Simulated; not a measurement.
Input (B2GP-PLYP/def2-TZVPD):

Input:
```yaml
crystal:
  periodic: [false, false, false]
  atoms:
    - {symbol: Ag, position_ang: [-0.00000000, -0.00000000, -1.43375140]}
    - {symbol: I, position_ang: [0.00000000, 0.00000000, 1.27143992]}
basis:
  gaussian:
    orbitals: def2-TZVPD
hamiltonian:
  xc: {name: B2GP-PLYP}
total_charge: 1
magnetization: {spin_polarized: true, initial_magnetization: 1}
correlation: {electrons: outside_noble_gas}
```

Output:

```
WARN dft: RAYON_NUM_THREADS=1 ignored (pool sized by the plan → 1); use --threads N
Functional definition: B2GP-PLYP
integrals: 0.07 GiB planned
921 factors; integrals over basis functions are off by at most 3.1e-4 eV
mean field: 0.55 GiB planned
mean field evaluation 1: about -12065.3317 eV, gradient 4.8e1 eV
mean field evaluation 2: about -12065.4350 eV, gradient 4.8e1 eV
mean field evaluation 4: about -12072.4294 eV, gradient 5.6e0 eV
mean field evaluation 8: about -12072.7048 eV, gradient 6.1e-1 eV
mean field evaluation 16: about -12072.7118 eV, gradient 7.7e-4 eV
mean field evaluation 32: about -12066.8391 eV, gradient 2.2e1 eV
mean field -12072.71177385 eV, -443.6639745109 hartree, gradient 9.6e-6 eV, S^2 0.756116; 2 other end points of the search recorded, 0 dependent functions left out
13 core orbitals not correlated
reference -12072.71186092 eV, -443.6639777109 hartree; 9, 8 occupied and 77, 78 virtual orbitals, 921 factors
second order -11.98453381 eV of doubles, -0.00000000 eV of singles
Total energy: -12077.02629309 eV, -443.8225301688 hartree
```
